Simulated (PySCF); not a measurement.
Isomers of C11H12, mass 144.094 u with the commonest isotopes. Method used: PBE0-D3(BJ)/def2-SVP geometry optimisation, gas phase (PySCF). One conformer each, none proved a minimum here; rigid rotors.

Problem. Order these by rotational constant C, smallest first.
A. `[CH2:1]=[CH:2][C:3]1=[CH:4][C@@H:5]2[C:6]([C:7](=[CH2:8])[CH3:9])=[CH:10][C@H:11]12` with C1–C2–C3–C4 177°, C5–C6–C7–C8 1°
B. `C=CC#C/C=C/C#CC(C)C`
C. `[CH2:1]=[CH:2][c:3]1[cH:4][cH:5][c:6]([C:7](=[CH2:8])[CH3:9])[cH:10][cH:11]1` with C1–C2–C3–C4 -2°, C5–C6–C7–C8 23°
D. `[CH2:1]=[CH:2][c:3]1[cH:4][cH:5][cH:6][c:7]([CH:8]2[CH2:9][CH2:10]2)[cH:11]1` with C1–C2–C3–C4 -1°, C6–C7–C8–C9 -34°
E. `[CH2:1]=[C:2]([CH3:3])[C:4](=[CH2:5])[c:6]1[cH:7][cH:8][cH:9][cH:10][cH:11]1` with C1–C2–C4–C5 167°, C2–C4–C6–C7 125°

Solution. B (247.5 MHz), C (496.6 MHz), D (520.8 MHz), A (578.9 MHz), E (620.0 MHz).

Problem. Order these by rotational constant A, smallest first.
A. `[CH:1]#[C:2][CH2:3][CH2:4][CH2:5][c:6]1[cH:7][cH:8][cH:9][cH:10][cH:11]1` with C2–C3–C4–C5 -60°, C3–C4–C5–C6 -61°, C4–C5–C6–C7 -81°
B. `[CH2:1]=[CH:2][C:3]1=[CH:4][C@@H:5]2[C:6]([C:7](=[CH2:8])[CH3:9])=[CH:10][C@H:11]12` with C1–C2–C3–C4 177°, C5–C6–C7–C8 1°
C. `[CH2:1]=[CH:2][c:3]1[cH:4][cH:5][cH:6][c:7]([CH:8]2[CH2:9][CH2:10]2)[cH:11]1` with C1–C2–C3–C4 -1°, C6–C7–C8–C9 -34°
D. `[CH2:1]=[CH:2][c:3]1[cH:4][cH:5][c:6]([C:7](=[CH2:8])[CH3:9])[cH:10][cH:11]1` with C1–C2–C3–C4 -2°, C5–C6–C7–C8 23°
E. `C=CC#C/C=C/C#CC(C)C`
F. `[CH2:1]=[C:2]([CH3:3])[C:4](=[CH2:5])[c:6]1[cH:7][cH:8][cH:9][cH:10][cH:11]1` with C1–C2–C4–C5 167°, C2–C4–C6–C7 125°

Solution. A (2142 MHz), F (2449 MHz), B (2615 MHz), C (2940 MHz), D (3334 MHz), E (5079 MHz).

Problem. Order these by out-of-plane moment Σ m c² = (Ia + Ib − Ic)/2, largest first.
A. `[CH:1]#[C:2][CH2:3][CH2:4][CH2:5][c:6]1[cH:7][cH:8][cH:9][cH:10][cH:11]1` with C2–C3–C4–C5 -60°, C3–C4–C5–C6 -61°, C4–C5–C6–C7 -81°
B. `[CH3:1][C:2]1=[CH:3][c:4]2[cH:5][cH:6][cH:7][cH:8][c:9]2[CH2:10][CH2:11]1` with C2–C3–C4–C5 164°, C8–C9–C10–C11 -148°, C9–C10–C11–C2 -47°, C1–C2–C11–C10 -153° (1,2-dihydro-3-methylnaphthalene)
C. `[CH2:1]=[CH:2][c:3]1[cH:4][cH:5][c:6]([C:7](=[CH2:8])[CH3:9])[cH:10][cH:11]1` with C1–C2–C3–C4 -2°, C5–C6–C7–C8 23°
D. `[CH2:1]=[CH:2][C:3]1=[CH:4][C@@H:5]2[C:6]([C:7](=[CH2:8])[CH3:9])=[CH:10][C@H:11]12` with C1–C2–C3–C4 177°, C5–C6–C7–C8 1°
E. `C=CC#C/C=C/C#CC(C)C`
F. `[CH2:1]=[CH:2][c:3]1[cH:4][cH:5][cH:6][c:7]([CH:8]2[CH2:9][CH2:10]2)[cH:11]1` with C1–C2–C3–C4 -1°, C6–C7–C8–C9 -34°
G. `[CH2:1]=[C:2]([CH3:3])[C:4](=[CH2:5])[c:6]1[cH:7][cH:8][cH:9][cH:10][cH:11]1` with C1–C2–C4–C5 167°, C2–C4–C6–C7 125°

Solution. D (53.99 u·Å²), A (51.93 u·Å²), G (51.37 u·Å²), F (19.85 u·Å²), E (14.47 u·Å²), B (9.45 u·Å²), C (6.32 u·Å²).

```json
{"SMILES": "C=CC1=C[C@@H]2C(C(=C)C)=C[C@H]12", "point group": "C1", "Ia (u·Å²)": "193.28", "Ib (u·Å²)": "787.69", "Ic (u·Å²)": "872.99", "κ": "-0.94", "μa (D)": "0.12", "μb (D)": "0.32", "μc (D)": "0.19"}
{"SMILES": "C=Cc1cccc(C2CC2)c1", "point group": "–", "Ia (u·Å²)": "171.89", "Ib (u·Å²)": "838.14", "Ic (u·Å²)": "970.33", "κ": "-0.93", "μa (D)": "0.66", "μb (D)": "0.15", "μc (D)": "0.00"}
{"SMILES": "C=C(C)C(=C)c1ccccc1", "point group": "C1", "Ia (u·Å²)": "206.35", "Ib (u·Å²)": "711.54", "Ic (u·Å²)": "815.16", "κ": "-0.90", "μa (D)": "0.25", "μb (D)": "0.04", "μc (D)": "0.02"}
{"SMILES": "C=CC#C/C=C/C#CC(C)C", "point group": "C1", "Ia (u·Å²)": "99.50", "Ib (u·Å²)": "1971.41", "Ic (u·Å²)": "2041.98", "κ": "-1.00", "μa (D)": "0.90", "μb (D)": "0.11", "μc (D)": "0.01"}
{"SMILES": "C#CCCCc1ccccc1", "point group": "C1", "Ia (u·Å²)": "235.93", "Ib (u·Å²)": "732.11", "Ic (u·Å²)": "864.17", "κ": "-0.86", "μa (D)": "0.08", "μb (D)": "0.59", "μc (D)": "0.24"}
{"SMILES": "CC1=Cc2ccccc2CC1", "point group": "C1", "Ia (u·Å²)": "193.65", "Ib (u·Å²)": "628.69", "Ic (u·Å²)": "803.44", "κ": "-0.82", "μa (D)": "1.00", "μb (D)": "0.42", "μc (D)": "0.10"}
{"SMILES": "C=Cc1ccc(C(=C)C)cc1", "point group": "C1", "Ia (u·Å²)": "151.58", "Ib (u·Å²)": "878.64", "Ic (u·Å²)": "1017.58", "κ": "-0.94", "μa (D)": "0.25", "μb (D)": "0.32", "μc (D)": "0.07"}
```

Timing: 7 timed runs behind this (PBE0-D3(BJ)/def2-SVP geometry optimisation; inputs of 23 atoms) took 3.1 to 6.8 min of wall time each (median 4.7 min), on 1 to 2 threads of Intel Xeon at 2.5 GHz (where recorded). Some hosts were shared with other jobs, which can slow a run.
